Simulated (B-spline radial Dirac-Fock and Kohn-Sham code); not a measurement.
Method: Dirac-Fock energy differences between relaxed states, corrected for Breit and QED terms. Computed with a radial atomic solver. Electron correlation is not included.

Q: Identify the element and charge state from the binding energies below (tabulated ground configuration; the least bound level is included).

```tsv
level	binding energy (eV)
L3	22804.2
M4	6304.7
M5	6029.7
N2	3173.4
N4	2446.5
N6	1960.4
O1	1666.3
```

A: Md⁴⁰⁺: Z = 101 with 61 electrons, [Kr] 4d10 4f14 5s1.

Q: An atom or ion in its tabulated ground configuration has these computed binding energies (the last is its least bound level). Which is it?

```
level  binding energy (eV)
    K              18998.2
   L2               2478.5
   M1                484.1
   M2                394.0
   M3                378.3
   M5                216.9
 N4,5                12.46
```

A: Nb⁺: Z = 41 with 40 electrons, [Kr] 4d4. The hydrogen-like estimate √(E/Ry) = 37.4 for the K level lies 3.6 below Z (screening lowers it, relativity raises it); the outermost level, at 12.46 eV, fixes the charge.

Q: Identify the element and charge state from the binding energies below (tabulated ground configuration; the least bound level is included).

```
level  binding energy (eV)
   L3              21213.6
   M1               8294.8
   M5               5870.8
   N3               2834.9
   N4               2543.6
   N5               2478.8
 N6,7               2111.8
```

A: Bk⁴³⁺: Z = 97 with 54 electrons, [Kr] 4d10 4f8.

Q: Identify the element and charge state from the binding energies below (tabulated ground configuration; the least bound level is included).

```csv
level,binding energy (eV)
M1,1075.1
M2,933.8
M3,877.1
N3,133.5
N5,48.03
O2,3.14
O3,2.19
```

A: I⁻: Z = 53 with 54 electrons, [Kr] 4d10 5s2 5p6.
